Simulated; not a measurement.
Effect of the nuclear size on neutral einsteinium, [Rn] 5f11 7s2. Method: Dirac Kohn-Sham, BLYP, spin-unpolarised, spherical densities, finite nucleus; open shells are shared between the two j in proportion to 2j + 1; Fermi nuclear charge, rms radius 5.85 fm; computed with a radial shooting solver on a logarithmic mesh with Libxc functionals. The rms radius is varied about that value; shifts are against it.

| rms radius (fm) | total energy shift (eV) | density at nucleus (e/bohr^3) | 1s1/2 shift (meV) | 2s1/2 shift (meV) | 6s1/2 shift (meV) | 6p1/2 shift (meV) | 7s1/2 shift (meV) | 5f7/2 shift (meV) | 7p1/2 (empty) shift (meV) |
|---|---|---|---|---|---|---|---|---|---|
| 4.9086 | -217 | 1.262e+07 | -81900 | -14900 | -49.9 | -0.201 | -2.20 | 6.95 | 1.25 |
| 5.3942 | -107 | 1.184e+07 | -40300 | -7340 | -24.5 | -0.104 | -1.08 | 3.42 | 0.612 |
| 5.8505 | 0 | 1.121e+07 | 0.000 | 0.000 | 0.000 | 0.000 | 0.000 | 0.000 | 0.000 |
| 6.0319 | 43.2 | 1.098e+07 | 16300 | 2970 | 9.93 | 0.045 | 0.437 | -1.38 | -0.248 |
| 6.9211 | 261 | 1e+07 | 98500 | 17900 | 59.9 | 0.291 | 2.64 | -8.36 | -1.50 |

Slopes of the eigenvalues against <r^2> in GHz/fm^2, as finite differences over the two radii next to the reference (eigenvalue slopes, not the field-shift constants of lines): 1s1/2 1880000, 2s1/2 342000, 6s1/2 1140, 6p1/2 4.92, 7s1/2 50.4, 5f7/2 -159, 7p1/2 (empty) -28.5.

Run times: 5 timed runs behind this took 0.24 s of wall time each, on one thread (processor not recorded).
